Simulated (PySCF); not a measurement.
Al(H)2(Me)(MeCN) (C3H8AlN), SMILES CC#N.[CH3][AlH2] (of its parts, which are bonded in the computed structure), neutral, multiplicity 1.

Geometry optimised at B3LYP-D3(BJ)/def2-SVP. The structure was generated by enumeration; whether it is a known compound was not checked.

Two levels are set side by side: PBE/def2-TZVP (PySCF) and PBE0/def2-TZVP (PySCF). Same geometry, gas phase. Differences are taken from unrounded values.

```
quantity                       PBE
---------------------------  -----
orbital gap (eV)              3.80
highest occupied level (eV)  -5.65
lowest empty level (eV)      -1.85
dipole moment (D)             7.89
mean polarisability (bohr³)   79.9
```

**Question.** These are the PBE values. What does PBE0 give? (The exact figures need the calculation; the answer reports its results.)

**Answer.** 
| quantity | PBE0 | PBE minus PBE0 |
|---|---|---|
| orbital gap (eV) | 6.04 | -2.25 |
| highest occupied level (eV) | -6.86 | 1.21 |
| lowest empty level (eV) | -0.81 | -1.04 |
| dipole moment (D) | 8.20 | -0.31 |
| mean polarisability (bohr³) | 74.8 | 5.1 |

PBE's occupied levels lie high since its potential decays too fast outside the molecule; exact exchange lowers them and widens the gap. Loosely held outer electrons make PBE densities more polarisable. Differences between two approximate levels are no errors against the true value.

Rough cost on one machine, each run with all the roots and properties that it gave: PBE0 against PBE within a factor of 2.
